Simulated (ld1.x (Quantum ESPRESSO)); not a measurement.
**Pseudopotential generation for actinium: PAW, revPBE, fully relativistic.**

- Element: Ac (Z = 89)
- Generator: ld1.x (Quantum ESPRESSO) 7.5
- Type: PAW
- Functional: revPBE
- Relativity: fully relativistic
- Frozen core: [Xe] 4f14
- Valence charge: 21
- Reference configuration: 5d10 5f1 6s2 6p6 6d0 7s2 7p0
- Partial waves: 6s (bound): rcut 2.20, rcutus 2.65 bohr; 7s (bound): rcut 2.20, rcutus 2.65 bohr; 6p (bound): rcut 2.55, rcutus 2.85 bohr; 7p (bound, empty): rcut 2.55, rcutus 2.85 bohr; 5d (bound): rcut 1.50, rcutus 1.90 bohr; 6d (bound, empty): rcut 1.50, rcutus 1.90 bohr; 5f (bound): rcut 1.45, rcutus 1.70 bohr; 5f channel at 0.95 Ry: rcut 1.45, rcutus 1.70 bohr
- Local potential: all-electron potential smoothed inside 1.85 bohr (lloc = -1)
- Core correction: Bessel-smoothed model core inside 1.35 bohr
- Augmentation charge: PSQ, inside the norm-conserving radii

Open shells are filled in proportion to 2j + 1 (rel_dist='average').

All-electron outer shells of the reference configuration (revPBE, scalar-relativistic, ld1.x):

| shell | level (eV) | outermost node (bohr) | outermost maximum (bohr) |
| --- | --- | --- | --- |
| 5s | -262.35 | 0.39 | 0.68 |
| 5p | -174.75 | 0.43 | 0.75 |
| 5d | -79.87 | 0.45 | 0.86 |
| 6s | -41.00 | 0.84 | 1.47 |
| 6p | -20.86 | 0.95 | 1.75 |
| 7s | -5.08 | 1.91 | 3.81 |
| 6d | -3.36 | 1.18 | 2.68 |
| 7p | -2.23 | 2.42 | 5.14 |
| 5f | -0.56 | 0.47 | 1.28 |

Question: Does this generation succeed?

Answer: No. ld1.x (Quantum ESPRESSO) 7.5 stopped with "find_q: problem finding q": no Bessel wave vectors were found for the pseudised augmentation function at its matching radius.

Run time: the run behind this lasted 1.2 s of wall time on one thread (processor not recorded).
